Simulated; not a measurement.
The numbers below are computed, except where a source is named.
Sb V, 47 electrons, occupied as [Kr] 4d10 5s1.

Code: a radial shooting solver on a logarithmic mesh with Libxc functionals. Model: Dirac Kohn-Sham, PBEsol, spin-unpolarised, spherical densities, point nucleus.

Energy parts (hartree):
total: -6477.24746
kinetic: 6834.87735
electron-nucleus: -15657.56910
Hartree: 2512.00764
exchange-correlation: -166.56336

Orbitals (lengths in bohr, moments of r in powers of bohr; <r^-3> diverges for s and p1/2):
orbital,occ.,eigenvalue (hartree),<r>,<r^-3>,small-component weight
1s1/2,2,-1113.994,0.02843,-,3.51e-02
2s1/2,2,-170.8221,0.1223,-,7.46e-03
2p1/2,2,-159.9354,0.1033,-,7.49e-03
2p3/2,4,-150.6879,0.1088,4594,7.13e-03
3s1/2,2,-34.75843,0.3304,-,2.17e-03
3p1/2,2,-30.30783,0.3210,-,2.12e-03
3p3/2,4,-28.60144,0.3323,864.8,2.02e-03
3d3/2,4,-20.73582,0.3034,136.8,1.91e-03
3d5/2,6,-20.38103,0.3070,127.3,1.88e-03
4s1/2,2,-7.03267,0.7901,-,6.01e-04
4p1/2,2,-5.52546,0.8308,-,5.40e-04
4p3/2,4,-5.20771,0.8597,161.1,5.10e-04
4d3/2,4,-2.81529,1.005,18.53,3.72e-04
4d5/2,6,-2.76834,1.017,17.08,3.64e-04
5s1/2,1,-1.82854,1.944,-,1.21e-04
5p1/2,0,-1.45766,2.185,-,9.78e-05
5p3/2,0,-1.41290,2.248,22.91,9.35e-05

The highest occupied level is 5s1/2 at -49.757 eV. Summed over all electrons, <r^2> = 24.82 bohr^2, which gives a Langevin (diamagnetic) susceptibility term of -19.7 x 10^-6 cm^3/mol. For comparison, the ionisation energy in NIST's Atomic Spectra Database is 55.0 eV (semi-empirical). In exact Kohn-Sham theory the highest level is minus the ionisation energy, but local and semilocal functionals leave it too shallow, through self-interaction and a potential that decays too fast; potentials with the right tail come closer.

Beside tabulated values, note that spin-unpolarised runs miss the spin-polarisation part of the exchange energy of open shells.

Run time: the calculation behind this took 0.14 s on one thread of Intel Xeon Platinum 8375C. The host was shared, so the time is rough.
